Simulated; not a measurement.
Reaction (redistribution): `[OH][Al]1[CH2][SiH]1O` + `N[SiH]([SiH3])[SiH3]` → `O[SiH]1[CH2][AlH]1` + `N[Si](O)([SiH3])[SiH3]`

Computed with an electronic-structure code on PBE0-D4/def2-TZVP structures; ΔE is electronic, products minus reactants. CCSD(T)/CBS is the MP2 limit (def2-TZVPP, def2-QZVPP) plus CCSD(T) − MP2 in def2-TZVPP, frozen cores. Functionals use def2-TZVPP. B3LYP here is the variant with VWN-RPA as its local correlation; programs differ in this. Each species was taken in one conformer, which may not be the lowest.

```csv
level,ΔE (kJ/mol),difference from CCSD(T)/CBS
PBE-D4,40.0,-2.6
r2SCAN-D4,40.6,-2.0
B3LYP-D4,39.8,-2.8
ωB97X-V,39.0,-3.6
B2PLYP,44.7,2.1
PBE0,41.1,-1.5
HF/def2-TZVPP,37.7,-4.9
MP2/def2-TZVPP,46.6,4.0
SCS-MP2/def2-TZVPP,45.3,2.7
CCSD/def2-TZVPP,43.4,0.8
HF/def2-QZVPP,37.5,-5.1
MP2/def2-QZVPP,45.8,3.2
SCS-MP2/def2-QZVPP,44.6,2.0
HF/CBS(def2),37.4,-5.2
MP2/CBS(def2),45.4,2.8
CCSD/CBS(def2),42.2,-0.4
CCSD(T)/CBS,42.6,0
```

Largest T1 diagnostic among the species: 0.014.

In def2-TZVPP, CCSD(T) changes the Hartree–Fock value by +6.1 kJ/mol (the triples alone add +0.4 kJ/mol) and MP2 changes it by +8.9 kJ/mol. The D4 term adds −3.9 kJ/mol with B3LYP and −2.1 kJ/mol with PBE0; it sums over pairs of atoms, weighted by their polarisabilities, and B3LYP, whose exchange is more repulsive, gets the larger term.

CCSD(T)/CBS has its own doubt, a few kJ/mol and more with outer-core shells, so smaller differences from it don't rank the levels.

Wall-clock times of runs on species here (9 to 14 atoms): PBE-D4/def2-TZVPP single point (4 runs), 1.1 to 2.9 s each on 2 to 4 threads, plus one NVIDIA H100 GPU for one of the runs; PBE0-D4/def2-TZVP vibrational analysis (3 runs), 63 s to 1.7 min each on 2 to 4 threads. They ran on various AMD EPYC and Intel Xeon processors. The hosts and some GPUs were shared, so the times are rough. The program was a development build.
